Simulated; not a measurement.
Results of a calculation; reference values are marked as such.
Species: B V. Configuration: 2p1 (not the ground configuration).

Code: a radial shooting solver on a logarithmic mesh with Libxc functionals. Model: scalar-relativistic Kohn-Sham, SCAN, spin-unpolarised, spherical densities, finite nucleus; meta-GGA in the generalised Kohn-Sham scheme; Fermi nuclear charge, rms radius 2.406 fm; without spin polarisation the odd electron is poorly described.

Energy parts (hartree):
total: -2.99265
kinetic: 2.96844
electron-nucleus: -6.09193
Hartree: 0.44190
exchange-correlation: -0.31106

Orbitals (lengths in bohr, moments of r in powers of bohr; <r^-3> diverges for s and p1/2; r(90%) holds 90 % of the orbital's charge):
orbital,occ.,eigenvalue (hartree),<1/r>,r(90%),<r^-3>,<r^4>
2p,1,-2.66184,1.218,1.65,4.867,3.026

The highest occupied level is 2p at -72.432 eV. Summed over all electrons, <r^2> = 1.270 bohr^2, which gives a Langevin (diamagnetic) susceptibility term of -1.01 x 10^-6 cm^3/mol. The electron density at the nucleus is 2.569e-11 e/bohr^3 (large components only).

Time and hardware: the run behind this took 0.02 s of wall time on one thread (processor not recorded).
